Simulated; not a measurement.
Results of a calculation; reference values are marked as such.
Numerical settings for neutral hassium, [Rn] 5f14 6d6 7s2. Level of theory: Dirac Kohn-Sham, PBE, spin-unpolarised, spherical densities, finite nucleus; open shells are shared between the two j in proportion to 2j + 1; Fermi nuclear charge, rms radius 5.97 fm (estimated from 0.836 A^(1/3) + 0.57 fm) (a radial shooting solver on a logarithmic mesh with Libxc functionals). The defaults (mesh step 0.008 in ln r, mesh end at 40 bohr or more with all orbitals vanishing there, Anderson mixing 0.5 over 9 steps, residual threshold near 1e-9 with the energy settled to 1e-9 hartree or 1e-11 of itself, here a cap of 51 iterations) give E = -42861.234 hartree and 6d5/2 at -4.490 eV in 15 iterations. Run on one thread of a shared host, so times are rough (Intel(R) Xeon(R) Platinum 8559C): 0.21 s of CPU time, 0.21 s wall, 15 iterations on 2440 mesh points. Changes against that run (0 stands for a change within the tolerance of the run):

setting                     iterations  converged  E (mhartree)  e(6d5/2) (meV)  CPU (s)
mesh step in ln r 0.005             15        yes             0               0     0.33
mesh step in ln r 0.05              15        yes            +1         -0.0359     0.04
mesh step in ln r 0.03              15        yes       +0.0449               0     0.07
mesh end (bohr) 20                  15        yes             0               0     0.21
mesh end (bohr) 12                  15        yes       +0.0116           +1.46      0.2
residual threshold 1e-16            51         no             0               0     0.38
residual threshold 1e-05            11        yes             0          -0.291     0.17
mixing 0.05                         26        yes             0               0     0.36
linear mixing, mixing 0.05          51         no         +13.6            -263     0.64
linear mixing, mixing 1             51         no      +3.4e+05       -9.31e+05      2.8
mixing history 20                   21        yes             0               0     0.27
iteration cap 3                      3         no         +84.2            -425     0.07

No run marked as converged misses the energy by more than 1 mhartree. A mesh that ends early acts as a hard wall.
